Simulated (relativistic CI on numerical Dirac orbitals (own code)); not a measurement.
## Radial parameters of Th III

Method of calculation: Dirac-Coulomb-Breit CI, separate exchange-only KLI orbitals for each configuration, model QED, valence Slater integrals scaled by 0.85, P86 correlation energy added to each configuration (own radial code, finite nucleus).

Slater integrals F^k, G^k are unscaled and averaged over j, outside the closed core [Rn]; ζ comes from projecting the Hamiltonian with its Breit term on Σ l·s of the shell.

- 5f 6d: ζ(5f) = 1057.9, F^2(5f,6d) = 31127, F^4(5f,6d) = 17873, G^1(5f,6d) = 24241, G^3(5f,6d) = 16923, G^5(5f,6d) = 12416, ζ(6d) = 1065.6 cm⁻¹; <r>(5f) = 1.699, <r^2>(5f) = 3.607, <r>(6d) = 2.893, <r^2>(6d) = 9.54 (bohr units).
- 6d2: F^2(6d,6d) = 37982, F^4(6d,6d) = 25451, ζ(6d) = 1337.6 cm⁻¹; <r>(6d) = 2.793, <r^2>(6d) = 8.884 (bohr units).
- 5f2: F^2(5f,5f) = 52557, F^4(5f,5f) = 33295, F^6(5f,5f) = 24077, ζ(5f) = 866.3 cm⁻¹; <r>(5f) = 1.822, <r^2>(5f) = 4.207 (bohr units).

Give the Racah parameters of the d shell in 6d2.

B = F²/49 − 5F⁴/441 = 487 cm⁻¹ and C = 35F⁴/441 = 2020 cm⁻¹; values fitted to spectra at such low charge are typically 15 to 30 % smaller.

In this model ζ of a weakly bound d, f or g electron outside closed shells comes out too small, for d by up to a factor of two or three and at times with the wrong sign; that of an outer p electron is too small as well.

Correlation outside the listed configurations is missing or only estimated: errors of thousands of cm⁻¹ between configurations and terms are usual at this charge. Rates and lifetimes follow the computed energies and can be off by large factors. The fine structure of a lone outer electron comes out too small, for d and f at times inverted, and misplaced configurations move strength between like terms. 48 of the 69 excited levels that our extract of the measured tables holds in this range could be paired (the sources list more); they are missed by 3039 cm⁻¹ on average and 9660 at most, and levels without a partner can miss by more. Some levels of the ground configuration have no partner and can miss by 10 % or more. The computed lowest level isn't the tabulated ground level, which NIST ASD gives as 5f 6d 3H°4.

Averages of the first 10 configurations, taken without configuration mixing, which lowers the lowest level and can move excited configurations by several eV; other configurations of the list can lie among them:

| Configuration | Parity | States | Average energy above the lowest level (eV) |
| --- | --- | --- | --- |
| 5f 6d | odd | 140 | 1.5 |
| 6d2 | even | 45 | 1.1 |
| 7s2 | even | 1 | 2.5 |
| 5f2 | even | 91 | 3.9 |
| 5f 7p | even | 84 | 5.7 |
| 6d 7p | odd | 60 | 6.1 |
| 7s 7p | odd | 12 | 6.7 |
| 5f 6f | even | 196 | 11.5 |
| 6d 7d | even | 100 | 10.9 |
| 6d 5g | even | 180 | 14.9 |

The calculation behind this needed 2.4 s of wall time on one thread (processor not recorded).
